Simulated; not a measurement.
Reactions of F2HO2V, SMILES `[O]=[V]([OH])([F])[F]`.

Program: an electronic-structure code. Geometries: PBE0-D4/def2-TZVP. ΔE: electronic, gas phase. CCSD(T)/CBS adds triple-zeta CCSD(T) − MP2 to the extrapolated MP2 energy (def2 sets, frozen cores). This one scheme is used for every species. Elements past krypton have def2 core potentials. For Sb, Sn, V outer-core shells are correlated without core-valence functions, which leaves a few kJ/mol of doubt a bond. Scalar relativity is left out up to krypton. One conformer a species, not always the lowest.

Task: Order these by ΔE at CCSD(T)/CBS, lowest first. (An estimate is asked.)
A. `[O]=[V]([OH])([F])[F]` + `C[O][SbH][F]` → `C[O][V](=[O])([OH])[F]` + `[F][SbH][F]`
B. `[O]=[V]([OH])([F])[F]` + `N[Si@@H](F)O[Si@@H](N)F` → `[O]=[V]([F])([F])[F]` + `N[Si@H](F)O[Si@@H](N)O`
C. `[O]=[V]([OH])([F])[F]` + `O[SiH](Cl)CCl` → `[O]=[V]([OH])([F])[Cl]` + `O[SiH](Cl)CF`
D. `[O]=[V]([OH])([F])[F]` + `CC(=O)F` → `[CH3][V](=[O])([OH])[F]` + `O=C(F)F`
E. `[O]=[V]([OH])([F])[F]` + `[OH][Sn]([F])([F])[SiH3]` → `[O]=[V]([OH])([OH])[F]` + `[F][Sn]([F])([F])[SiH3]`

Result: A (-5.0 kcal/mol), E (-1.8 kcal/mol), B (+7.8 kcal/mol), C (+11.3 kcal/mol), D (+42.6 kcal/mol).

Largest T1 diagnostic: 0.032, for `[O]=[V]([OH])([OH])[F]`, so its coupled-cluster energy is less sure.

Wall times of runs on species here: PBE0-D4/def2-TZVP vibrational analysis (12 runs), 4.3 s to 4.3 min each. They ran on 2 to 4 threads of various AMD EPYC, Arm Neoverse and Intel Xeon processors (where recorded), plus one NVIDIA H100 GPU for one of the runs. Some shared hosts and GPUs; development build.
